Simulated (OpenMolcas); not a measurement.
Cm5+ among 6 point charges of -1.5 e arranged as a trigonal antiprism (D3d), with a polar angle of 47.1° against the regular 54.74°.

```yaml
Program: OpenMolcas 26.06
Method: CASSCF
Basis: ANO-RCC-VDZP [8s7p5d3f1g]
Scalar_Hamiltonian: DKH2, point nucleus
Active_space: 5 electrons in 7 orbitals (5f)
State_averaging: 2S+1 = 6 odd, 21 roots; 2S+1 = 4 odd, 139 roots kept (CI in the orbitals of an earlier block, 110 in the spin-orbit step); 2S+1 = 2 odd, 149 roots kept (CI in the orbitals of an earlier block, 38 in the spin-orbit step)
Spin-orbit_coupling: state interaction with AMFI integrals over the reference wave functions
```

All point charges move together. At R = 2.69 Å the width of the lowest J multiplet is 1102 cm-1, and at R = 2.92 Å it is 862 cm-1.

Task: A third run gives 686 cm-1. What distance was it run at?

Result: With a power law R^-n the two known points give n = -ln(862 / 1102) / ln(2.92 / 2.69) = 2.99. Then R = 2.69 × (1102 / 686)^(1/2.99) = 3.152 Å. The run was at 3.15 Å, so the estimate is off by +0.002 Å.

High states are left out of the spin-orbit mixing, so the order of close 5f levels may be wrong. Point charges carry no covalency, so the field is a model and not that of real ligands. No measured value stands beside these numbers.

Timing: 3 timed runs behind this took 68 s to 2.7 min of wall time each, on one thread (processor not recorded). Launch command of the longest: `OMP_NUM_THREADS=1 MOLCAS_MEM=2252 MOLCAS_PROJECT=a pymolcas a.inp > a.log`.
